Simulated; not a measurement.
Reaction (ligand exchange at the Si–C bond): `[SiH3]C1=NCO1` + `[NH2][Sc]([OH])[O][SiH3]` → `[NH2][Sc]([O][SiH3])[O][SiH3]` + `C1=NCO1`

Computed with an electronic-structure code on PBE0-D4/def2-TZVP structures; ΔE is electronic, products minus reactants. CCSD(T)/CBS adds triple-zeta CCSD(T) − MP2 to the extrapolated MP2 energy (def2 sets, frozen cores). Functionals use def2-TZVPP. B3LYP here is the variant with VWN-RPA as its local correlation; programs differ in this. For Sc outer-core shells are correlated without core-valence functions, which leaves a few kJ/mol of doubt a bond. Scalar relativity is left out up to krypton. Each species was taken in one conformer, which may not be the lowest.

```csv
level,ΔE (kJ/mol),difference from CCSD(T)/CBS
PBE0-D4,-109.8,8.0
B3LYP-D4,-114.8,3.0
B2PLYP,-118.6,-0.8
PBE,-102.3,15.5
r2SCAN,-115.3,2.5
B3LYP,-116.3,1.5
HF/def2-TZVPP,-140.1,-22.3
MP2/def2-TZVPP,-119.2,-1.4
CCSD/def2-TZVPP,-121.7,-3.9
CCSD(T)/def2-TZVPP,-118.4,-0.6
HF/def2-QZVPP,-142.3,-24.5
MP2/def2-QZVPP,-119.6,-1.8
SCS-MP2/def2-QZVPP,-122.9,-5.1
HF/CBS(def2),-142.6,-24.8
MP2/CBS(def2),-118.6,-0.8
CCSD/CBS(def2),-121.2,-3.4
CCSD(T)/CBS,-117.8,0
```

Largest T1 diagnostic among the species: 0.015.

In def2-TZVPP, CCSD(T) changes the Hartree–Fock value by +21.7 kJ/mol (the triples alone add +3.3 kJ/mol) and MP2 changes it by +20.9 kJ/mol. From PBE to PBE0 (25 % exact exchange), in def2-TZVPP and without D4, ΔE moves by −8.2 kJ/mol.

CCSD(T)/CBS has its own doubt, a few kJ/mol and more with outer-core shells, so smaller differences from it don't rank the levels.

Wall-clock times of runs on species here (7 to 14 atoms): PBE0-D4/def2-TZVPP single point (4 runs), 1.8 to 6.5 s each on 2 to 4 threads, plus one NVIDIA H100 GPU for 2 of the runs; PBE0-D4/def2-TZVP vibrational analysis (3 runs), 62 s to 2.5 min each on 2 threads, plus one NVIDIA H100 GPU for 2 of the runs. They ran on various AMD EPYC and Arm Neoverse processors. The hosts and some GPUs were shared with other jobs. The program was a development build.
